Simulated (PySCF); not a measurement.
# Oscillator strengths, rates and cross-sections

Compound: C2H11N3Si3.
Atom-mapped SMILES: `[CH2:1]=[CH:2][SiH:3]1[NH:4][SiH2:5][NH:6][SiH2:7][NH:8]1` (hydrogens: H9, H10 on C1; H11 on C2; H12 on Si3; H13 on N4; H14, H15 on Si5; H16 on N6; H17, H18 on Si7; H19 on N8)

Method used: TDDFT wB97X-D/def2-SVPD, vertical, gas phase, core orbitals frozen in the response (PySCF). The structure is a single PBE0-D3(BJ)/def2-SVP conformer in the gas phase; no vibrational or solvent corrections.

Relations used (vacuum, state to state): A = 0.6670 f ν̃² s⁻¹ (ν̃ in cm⁻¹); τ = 1/A; f = (2/3) ΔE |μ|² in atomic units; ∫σ dE = 109.76 f Mb·eV.

Only emission to the ground state at the vertical energy is counted.

Energies and rates of the computed singlets with f of 0.002 or more:

```csv
state,ν̃ (cm⁻¹),A (s⁻¹)
S2,51710,2.03×10⁷
S3,53970,2.60×10⁷
S4,54600,7.10×10⁶
S6,56710,1.87×10⁷
S7,57270,1.47×10⁷
S8,58600,1.06×10⁸
S9,59010,1.15×10⁹
S10,60520,3.58×10⁷
```

Problem. Go back from the rates to the oscillator strengths and transition dipoles.

Solution. f = A / (0.6670 ν̃²), and |μ| follows from f:

```csv
state,f,|μ| (D),τ,"main configurations (H = HOMO, L = LUMO)"
S2,0.011,0.68,49 ns,"H-1→L (44%), H→L (38%)"
S3,0.013,0.73,38 ns,"H-1→L+1 (36%), H-2→L+1 (24%), H→L+1 (21%)"
S4,0.0036,0.37,140 ns,"H-4→L (26%), H→L+2 (24%), H-1→L+2 (16%)"
S6,0.0087,0.57,54 ns,"H-1→L+2 (24%), H→L+2 (20%), H→L+4 (14%)"
S7,0.0067,0.50,68 ns,"H-4→L (32%), H-1→L (14%), H→L+2 (13%)"
S8,0.046,1.29,9.5 ns,H-2→L+1 (55%)
S9,0.496,4.23,870 ps,H-3→L (88%)
S10,0.015,0.72,28 ns,"H-2→L (38%), H-4→L (15%), H-2→L+6 (8%)"
```

Problem. Which computed singlets stay under f = 0.002?

Solution. S1 (6.21 eV, f 0.0007) and S5 (6.90 eV, f 0.0008).

Problem. By what factor does the largest A in the list exceed the smallest?

Solution. S9 has 160 times the rate of S4.

Problem. What is the integrated cross-section of all computed states together?

Solution. Σf = 0.602 over S1 to S10, so 109.76 × Σf ≈ 66.1 Mb·eV.

All these states lie below the vertical ionisation energy of 9.65 eV (ΔSCF).

The TDDFT wB97X-D/def2-SVPD run behind this (19 atoms in its input) took 7.3 min of wall time on one thread of Arm Neoverse V2, with a peak memory of 1.2 GiB. The host was shared, so the time is rough.
